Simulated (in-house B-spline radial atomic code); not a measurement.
Ionisation energies along the 7-electron series, configuration [He] 2s2 2p3, as differences of self-consistent energies. Dirac energy differences include first-order Breit, QED and recoil terms. NIST's values go from ground level to ground level; the uncertainty of those that are theory runs from under 0.1 % in few-electron ions to several per cent in heavy many-electron ones. Computed with a radial B-spline atomic code at the basis-set limit: Dirac-Hartree-Fock, average of the configuration, finite nuclei.

```
  ion  configuration after  ionisation energy (eV)  IE/(q+1)² (eV)  Breit and QED recoil part (eV)  tabulated value (eV)    tabulated kind  computed minus tabulated (eV)
Bi76+         [He] 2s2 2p2                 22141.8          3.7345                         -38.889                 21300  tabulated theory                            842
Po77+         [He] 2s2 2p2                 22747.0          3.7388                         -40.574                 21860  tabulated theory                            887
At78+         [He] 2s2 2p2                       ?               ?                               ?                     ?  tabulated theory                              ?
Rn79+         [He] 2s2 2p2                 23987.5           3.748                         -44.122                 22990  tabulated theory                            997
Fr80+         [He] 2s2 2p2                 24623.0          3.7529                         -45.989                 23570  tabulated theory                           1053
Ra81+         [He] 2s2 2p2                       ?               ?                               ?                     ?  tabulated theory                              ?
Ac82+         [He] 2s2 2p2                 25925.6          3.7633                         -49.919                 24760  tabulated theory                           1166
Th83+         [He] 2s2 2p2                 26592.9          3.7688                         -51.986                 25360  tabulated theory                           1233
Pa84+         [He] 2s2 2p2                 27271.1          3.7745                         -54.126                 25970  tabulated theory                           1301
 U85+         [He] 2s2 2p2                 27960.3          3.7805                          -56.34                 26590  tabulated theory                           1370
Np86+         [He] 2s2 2p2                 28660.9          3.7866                         -58.631                 27210  tabulated theory                           1451
Pu87+         [He] 2s2 2p2                 29372.8           3.793                         -61.003                 27840  tabulated theory                           1533
Am88+         [He] 2s2 2p2                       ?               ?                               ?                     ?  tabulated theory                              ?
Cm89+         [He] 2s2 2p2                 30832.0          3.8064                         -65.999                 29100  tabulated theory                           1732
Bk90+         [He] 2s2 2p2                 31579.6          3.8135                         -68.631                 29800  tabulated theory                           1780
Cf91+         [He] 2s2 2p2                 32339.5          3.8208                         -71.356                 30500  tabulated theory                           1839
Es92+         [He] 2s2 2p2                 33112.0          3.8284                         -74.179                 31100  tabulated theory                           2012
Fm93+         [He] 2s2 2p2                 33897.4          3.8363                         -77.104                 31800  tabulated theory                           2097
Md94+         [He] 2s2 2p2                 34695.9          3.8444                         -80.135                 32500  tabulated theory                           2196
No95+         [He] 2s2 2p2                 35507.8          3.8528                         -83.278                 33200  tabulated theory                           2308
```

Fill in the row of At78+.

ionisation energy (eV): 23362.2; IE/(q+1)² (eV): 3.7433; Breit and QED recoil part (eV): -42.318; tabulated value (eV): 22420; computed minus tabulated (eV): 942.

Fill in the row of Ra81+.

ionisation energy (eV): 25269.0; IE/(q+1)² (eV): 3.758; Breit and QED recoil part (eV): -47.921; tabulated value (eV): 24160; computed minus tabulated (eV): 1109.

Fill in the row of Am88+.

ionisation energy (eV): 30096.5; IE/(q+1)² (eV): 3.7996; Breit and QED recoil part (eV): -63.458; tabulated value (eV): 28500; computed minus tabulated (eV): 1596.

Where a p, d or f electron is removed, the computed value is a mean over both j, so part of the spin-orbit splitting enters the gap to the tabulated one, beside averaging over terms, missing correlation and the tabulated value's own uncertainty.

Time and hardware: 40 timed runs behind this needed 0.21 to 0.57 s of wall time each (median 0.36 s), on one thread (processor not recorded).
